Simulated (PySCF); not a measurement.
Geometry:
| atom | x (Å) | y (Å) | z (Å) |
| --- | --- | --- | --- |
| Ga1 | 1.297 | 1.356 | -0.036 |
| H2 | 2.870 | 1.414 | 0.063 |
| H3 | 0.481 | 2.708 | -0.100 |
| C4 | 0.287 | -0.358 | -0.046 |
| C5 | -0.666 | -0.433 | -1.237 |
| C6 | -0.464 | -0.513 | 1.277 |
| H7 | 1.025 | -1.175 | -0.127 |
| H8 | -0.138 | -0.397 | -2.204 |
| H9 | -1.392 | 0.398 | -1.229 |
| H10 | -1.250 | -1.371 | -1.222 |
| H11 | -1.043 | -1.455 | 1.298 |
| H12 | 0.210 | -0.532 | 2.149 |
| H13 | -1.187 | 0.306 | 1.436 |

Geometry: PBE0-D3(BJ)/def2-SVP; GIAO shifts from PySCF 2.14, gas phase, non-relativistic, averaged over equivalent atoms.

At B3LYP/pcSseg-1 (pcSseg-2 on Ga) (159 basis functions, 15 s wall time on 1 thread of an Arm Neoverse V1, shared host):
```
                atoms  δ (ppm)
                  Ga1    719.0
                H2/H3     6.33
                   H7     1.56
H8/H9/H10/H11/H12/H13     1.19
                   C4     24.9
                C5/C6     19.6
```

Chemical shifts δ = σref − σ; ⁷¹Ga (σref 1798.95) against [Ga(H2O)6]3+; ¹H (σref 31.38) and ¹³C (σref 179.24) against TMS, all at this level.

**Question.** What do these become at PBE/pcSseg-1 (pcSseg-2 on Ga)?

**Answer.** 
| atoms | δ at PBE/pcSseg-1 (pcSseg-2 on Ga) | change |
| --- | --- | --- |
| Ga1 | 719.4 | +0.4 |
| H2/H3 | 6.64 | +0.31 |
| H7 | 1.79 | +0.23 |
| H8/H9/H10/H11/H12/H13 | 1.20 | +0.01 |
| C4 | 26.7 | +1.8 |
| C5/C6 | 19.3 | -0.3 |

References, each an isolated molecule treated in the same way: ⁷¹Ga (σref 1747.17) against [Ga(H2O)6]3+; ¹H (σref 31.20) and ¹³C (σref 180.03) vs TMS.

The largest change is at C4 (carbon bonded to 2 C, Ga, H). Cost: 159 basis functions, 21 s wall time on 1 thread of an Arm Neoverse V1, shared host.

Relativistic effects, spin–orbit coupling among them, are left out; they matter for Ga and for the light atoms bonded to it.
